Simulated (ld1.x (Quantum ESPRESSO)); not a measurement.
## Configuration tests for Po (Z = 84) (TM)

```
Element                 : Po
Generator               : ld1.x (Quantum ESPRESSO) 7.5
Type                    : norm-conserving Troullier–Martins (Kleinman–Bylander form)
Functional              : LDA (PZ)
Relativity              : fully relativistic
Frozen core             : [Kr] 4d10 4f14 5s2
Valence charge          : 22
Reference configuration : 5p6 5d10 6s1.5 6p4.5
Partial waves           : 6s (bound): rc 1.95 bohr; 5p (bound): rc 1.60 bohr; 5f channel at 0.25 Ry: rc 1.95 bohr; 5d (bound): rc 1.95 bohr
Local potential         : the d channel
Core correction         : none
```

Open shells are filled in proportion to 2j + 1 (rel_dist='average').

Occupied shells without a wave of their own: 6p. They enter only through the test configuration that unscreens the potential.

Energies are relative to the spin-unpolarised reference configuration 5p6 5d10 6s1.5 6p4.5; without spin polarisation the order of configurations can differ from experiment. The d channel is local and has no spin–orbit splitting in the pseudo-atom.

```json
{"valence configuration": "5p6 5d10 6s2 6p4", "charge": "0", "ΔE all-electron (eV)": "-5.588", "error AE − PS (meV)": "-243"}
{"valence configuration": "5p6 5d10 6s2 6p3", "charge": "+1", "ΔE all-electron (eV)": "4.028", "error AE − PS (meV)": "-885"}
{"valence configuration": "5p6 5d10 6s2 6p2", "charge": "+2", "ΔE all-electron (eV)": "21.519", "error AE − PS (meV)": "-1799"}
{"valence configuration": "5p5 5d10 6s2 6p4", "charge": "+1", "ΔE all-electron (eV)": "110.111", "error AE − PS (meV)": "-514"}
{"valence configuration": "5p6 5d10 6s2 6p1", "charge": "+3", "ΔE all-electron (eV)": "47.635", "error AE − PS (meV)": "-3021"}
{"valence configuration": "5p6 5d10 6s2 6p4.3", "charge": "-0.3", "ΔE all-electron (eV)": "-7.084", "error AE − PS (meV)": "-100"}
{"valence configuration": "5p6 5d10 6s0 6p6", "charge": "0", "ΔE all-electron (eV)": "17.266", "error AE − PS (meV)": "+802"}
```

Levels in the configuration 5p6 5d10 6s2 6p1:

| level | all-electron (eV) | pseudo (eV) |
| --- | --- | --- |
| 5p j=1/2 | -155.550 | -157.027 |
| 5p j=3/2 | -128.103 | -129.470 |
| 5d j=3/2 | -64.285 | -63.264 |
| 5d j=5/2 | -60.768 | -63.264 |
| 6s j=1/2 | -44.024 | -44.698 |
| 6p j=1/2 | -33.106 | -35.161 |
| 6p j=3/2 | -29.391 | -30.454 |

The 6p level has no wave, so the channel is fitted at the deeper level alone: the likely source of the large errors.

Note: ghost state, extra bound levels that the all-electron valence spectrum of the same l lacks: s at -108.2 eV. A true bound ghost makes a file unfit for plane-wave use. The potential misses its own reference levels by up to 2.1 eV, so it is not fit for use.

The run behind this took 2.5 s of wall time on one thread (processor not recorded).
